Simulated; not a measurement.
Ce6+, configuration [Ar] 3d10 4s2 4p5 4d10 5s2 5p5 (not the ground configuration).

All-electron calculation, scalar-relativistic Kohn-Sham, BLYP, spin-polarised, spherical densities, finite nucleus; open shells are filled with parallel spins first (spin-orbit coupling, left out, can overturn this in heavy ions); Fermi nuclear charge, rms radius 4.8771 fm. Program: a radial shooting solver on a logarithmic mesh with Libxc functionals.

Energy parts (Ry):
| part | energy |
|---|---|
| total | -17690.4454 |
| kinetic | 18751.0473 |
| electron-nucleus | -42518.5789 |
| Hartree | 6490.2551 |
| exchange-correlation | -413.1688 |

Orbitals (lengths in bohr, moments of r in powers of bohr; <r^-3> diverges for s and p1/2; r(max) is where P^2 peaks; r(90%) holds 90 % of the orbital's charge):
orbital  occ.  eigenvalue (Ry)      <r>  <r^-3>  r(90%)   r(max)
1s up       1        -2966.921  0.02457       -  0.0443  0.01574
1s down     1        -2966.881  0.02457       -  0.0443  0.01574
2s up       1        -480.8308   0.1052       -   0.163  0.08907
2s down     1        -480.8083   0.1052       -   0.163  0.08907
2p up       3        -431.4218  0.09235    7976   0.150  0.07166
2p down     3        -431.3864  0.09235    7975   0.150  0.07167
3s up       1        -108.8998   0.2786       -   0.409   0.2546
3s down     1        -108.8662   0.2786       -   0.409   0.2546
3p up       3        -93.18227   0.2766    1597   0.414   0.2492
3p down     3        -93.14409   0.2766    1597   0.414   0.2492
3d up       5        -70.83656   0.2535   218.9   0.396   0.2051
3d down     5        -70.79873   0.2534   218.9   0.396   0.2051
4s up       1        -27.12989   0.6309       -   0.904   0.5901
4s down     1        -27.00511   0.6313       -   0.905   0.5902
4p up       3        -21.93222   0.6652   356.1   0.964   0.6147
4p down     2        -21.81138   0.6657   355.5   0.965   0.6149
4d up       5        -14.42889   0.7227   41.21    1.08   0.6432
4d down     5        -14.31703   0.7235   41.13    1.08   0.6436
5s up       1         -8.14525    1.389       -    1.96    1.301
5s down     1         -8.05781    1.390       -    1.97    1.301
5p up       3         -6.62385    1.533   71.27    2.18    1.424
5p down     2         -6.53857    1.538   71.13    2.19    1.425

The highest occupied level is 5p down at -88.962 eV. The electron density at the nucleus is 3.98e+05 e/bohr^3 (large components only). Spin moment in Bohr magnetons: 2. Summed over all electrons, <r^2> = 28.49 bohr^2, which gives a Langevin (diamagnetic) susceptibility term of -22.6 x 10^-6 cm^3/mol. The spin density at the nucleus is -0.582 e/bohr^3 (1s -2.863, 2s 0.676, 3s 1.006, 4s 1.020, 5s -0.420).

Cost: the calculation behind this took 0.19 s of wall time on one thread (processor not recorded).
